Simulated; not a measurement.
Geometry (Å), basis def2-TZVPD:
```xyz
3

Cd    -0.56022     0.41365     0.58758
I      0.03278     1.82564    -1.89381
I      0.47459    -2.20027     1.36166
```

Output of a run of the program:

```
WARN dft: RAYON_NUM_THREADS=1 ignored (pool sized by the plan → 1); use --threads N
Functional definition: wB97X
integrals: 0.12 GiB planned
1271 factors; their error is unknown
integrals: 0.16 GiB planned
305 factors; integrals over basis functions are off by at most 3.3e-4 eV
mean field: 1.52 GiB planned
mean field evaluation 1: about -20774.1972 eV, gradient 1.1e1 eV
mean field evaluation 2: about -20774.5484 eV, gradient 1.1e1 eV
mean field evaluation 4: about -20774.8799 eV, gradient 5.2e-1 eV
mean field evaluation 8: about -20774.9161 eV, gradient 4.4e-2 eV
mean field evaluation 16: about -20775.2661 eV, gradient 5.4e-4 eV
mean field -20775.26607778 eV, -763.4769463774 hartree, gradient 3.1e-5 eV, S^2 0.757888; 0 other end points of the search recorded, 0 dependent functions left out
reference -20775.26603420 eV, -763.4769447756 hartree; 36, 35 occupied and 122, 123 virtual orbitals, 1271 factors
Total energy: -20775.26603420 eV, -763.4769447756 hartree
```

Q: Write an input that produces this run.

A: Several could match; the one computed here: 
Input:
```yaml
crystal:
  periodic: [false, false, false]
  atoms:
    - {symbol: Cd, position_ang: [-0.56021656, 0.41365500, 0.58758061]}
    - {symbol: I, position_ang: [0.03277774, 1.82564133, -1.89380735]}
    - {symbol: I, position_ang: [0.47458821, -2.20027227, 1.36165888]}
basis:
  gaussian:
    orbitals: def2-TZVPD
hamiltonian:
  xc: {name: wB97X}
total_charge: -1
magnetization: {spin_polarized: true, initial_magnetization: 1}
```
